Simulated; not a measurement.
The numbers below are computed, except where a source is named.
Cs V, configuration [Kr] 4d10 5p3 5d2 (not the ground configuration). Level of theory: Dirac Kohn-Sham, exchange-only PBE, spin-unpolarised, spherical densities, point nucleus; open shells fill j = l - 1/2 first (a radial shooting solver on a logarithmic mesh with Libxc functionals).

Radial electron density D(r) = 4 pi r^2 rho(r):

```
   r/bohr * D(r) (the largest magnitude, 93, reaches the edge; | marks zero)
 0.001409 | *
 0.001628 |  *
 0.001865 |   *
 0.002154 |    *
 0.002487 |     *
 0.002872 |       *
 0.003317 |        *
 0.003831 |           *
 0.004424 |             *
  0.00511 |                *
 0.005901 |                   *
 0.006761 |                       *
 0.007808 |                          *
 0.009017 |                              *
  0.01041 |                                  *
  0.01203 |                                     *
  0.01389 |                                        *
  0.01604 |                                          *
  0.01853 |                                          *
  0.02139 |                                          *
  0.02451 |                                        *
  0.02831 |                                      *
  0.03269 |                                     *
  0.03776 |                                     *
   0.0436 |                                      *
  0.05036 |                                          *
  0.05816 |                                               *
  0.06716 |                                                   *
  0.07757 |                                                      *
  0.08887 |                                                     *
   0.1026 |                                                 *
   0.1185 |                                            *
   0.1369 |                                        *
   0.1581 |                                       *
   0.1826 |                                          *
   0.2108 |                                             *
   0.2435 |                                             *
   0.2812 |                                        *
   0.3222 |                                *
   0.3721 |                      *
   0.4297 |                *
   0.4963 |               *
   0.5731 |                 *
   0.6619 |                  *
   0.7644 |                *
   0.8828 |            *
     1.02 |        *
    1.168 |    *
    1.349 |  *
    1.558 |  *
    1.799 | *
    2.078 | *
      2.4 |*
    2.771 |*
    3.201 *
    3.696 *
    4.235 *
    4.891 *
    5.648 *
    6.523 *
```

D(r) has 4 maxima, at r = 0.0184, 0.0807, 0.230, 0.657 bohr, and minima at 0.0357, 0.152, 0.477 bohr, inside which lie 2.02, 11.22, 28.95 electrons.

Time and hardware: the run behind this took 0.22 s of wall time on one thread (processor not recorded).
